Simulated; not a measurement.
A geometry optimisation was started from the structure below. O4W, start arrangement: trapezoid, atoms in the order O-O-O-O-W.

```xyz
5

O     -1.5986    -0.5563     0.0000
O     -0.7993     0.8345     0.0000
O      0.0000    -0.5563     0.0000
O      0.7993     0.8345     0.0000
W      1.5986    -0.5563     0.0000
```
Charge 0, spin multiplicity 1.

Method: PBE0-D3(BJ)/def2-TZVP with def2 ECPs, restricted.

After 16 energy evaluations the energy has fallen by 329.0 kcal/mol and it ends as a complex of O2W + O2 (closest contact O1···O3 2.9 Å). Against the start: Newly counted as bonds: O1–O2 (1.60 → 1.19 Å). The end point (C2v): minimum of the loosely bound pieces.

Final geometry:
```xyz
5

O     -1.9566    -0.0718     0.0000
O     -1.6338     1.0780     0.0000
O      0.5067    -1.5125     0.0000
O      1.2233     1.0289     0.0000
W      1.8604    -0.5224     0.0000
```

Another start of this set ends 118.7 kcal/mol lower at this level (three-dimensional, 5 bonds (2 O with 1 neighbour, 2 O with 2 neighbours, 1 W with 4 neighbours); C2v). Spin–orbit coupling is left out, which matters for heavy atoms. The multiplicity was held at 1; other spin states were not compared, and one may lie lower. Distances between the pieces and their soft modes are only loosely converged. Bonds are judged by distance (1.2 times the sum of covalent radii, 1.32 for bridging hydrogen, 1.5 where pieces are held stiffly; atoms across a flat four-ring of two O, N, S or halogen bridges, and doubly bridged s-block atoms, are not joined).
